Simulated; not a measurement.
Species: Ir3+. Configuration: [Kr] 4d10 4f14 5s1 5p6 5d6 6p1 (not the ground configuration).

All-electron calculation, Dirac Kohn-Sham, LDA (Slater exchange, Perdew-Zunger correlation), spin-unpolarised, spherical densities, finite nucleus; open shells fill j = l - 1/2 first; Fermi nuclear charge, rms radius 5.4032 fm. Program: a radial shooting solver on a logarithmic mesh with Libxc functionals.

Energy parts (eV):
| part | energy |
|---|---|
| total | -485408.27 |
| kinetic | 552662.26 |
| electron-nucleus | -1215250.40 |
| Hartree | 186355.13 |
| exchange-correlation | -9175.26 |

Orbitals (lengths in bohr, moments of r in powers of bohr):
orbital  occ.  eigenvalue (eV)   <1/r>      <r>  small-component weight
1s1/2       2        -75963.31   92.06  0.01745                8.49e-02
2s1/2       2        -13315.15   22.54  0.07301                1.94e-02
2p1/2       2        -12764.71   22.52  0.06019                1.95e-02
2p3/2       4        -11138.92   18.58  0.06850                1.74e-02
3s1/2       2        -3145.179   8.274   0.1901                6.43e-03
3p1/2       2        -2897.045   8.195   0.1802                6.38e-03
3p3/2       4        -2541.151   7.171   0.1955                5.79e-03
3d3/2       4        -2123.749   7.070   0.1705                5.68e-03
3d5/2       6        -2046.764   6.834   0.1752                5.52e-03
4s1/2       2        -702.5623   3.495   0.4235                2.16e-03
4p1/2       2        -597.7147   3.388   0.4267                2.07e-03
4p3/2       4        -513.2801   3.030   0.4607                1.84e-03
4d3/2       4        -340.6478   2.824   0.4718                1.64e-03
4d5/2       6        -324.9618   2.740   0.4831                1.58e-03
5s1/2       1        -137.0949   1.411   0.9678                5.37e-04
4f5/2       6        -104.9702   2.341   0.5285                1.20e-03
5p1/2       2        -103.4527   1.291    1.045                4.60e-04
4f7/2       8        -101.8278   2.308   0.5359                1.18e-03
5p3/2       4         -89.0541   1.165    1.136                3.95e-04
5d3/2       4         -43.0991  0.8912    1.459                2.39e-04
5d5/2       2         -41.4674  0.8642    1.500                2.27e-04
6s1/2       0         -34.3704  0.5566    2.314                1.07e-04
6p1/2       1         -26.4153  0.4823    2.651                8.23e-05
6p3/2       0         -24.2884  0.4470    2.844                7.33e-05
6d3/2       0         -14.4895  0.3303    3.890                4.51e-05
6d5/2       0         -14.2359  0.3253    3.955                4.42e-05
7p1/2       0         -11.6849  0.2471    5.294                2.98e-05
5f5/2       0         -11.4215  0.3334    3.654                3.29e-05
5f7/2       0         -11.3884  0.3314    3.672                3.27e-05
7p3/2       0         -11.0093  0.2336    5.587                2.75e-05

The highest occupied level is 6p1/2 at -26.415 eV. The configuration is held as typed, so some empty levels lie below it. Summed over all electrons, <r^2> = 42.20 bohr^2, which gives a Langevin (diamagnetic) susceptibility term of -33.4 x 10^-6 cm^3/mol. The density falls to 0.001 e/bohr^3 at r = 3.82 bohr. The electron density at the nucleus is 1.812e+06 e/bohr^3.

The run behind this took 0.2 s on one thread (processor not recorded).
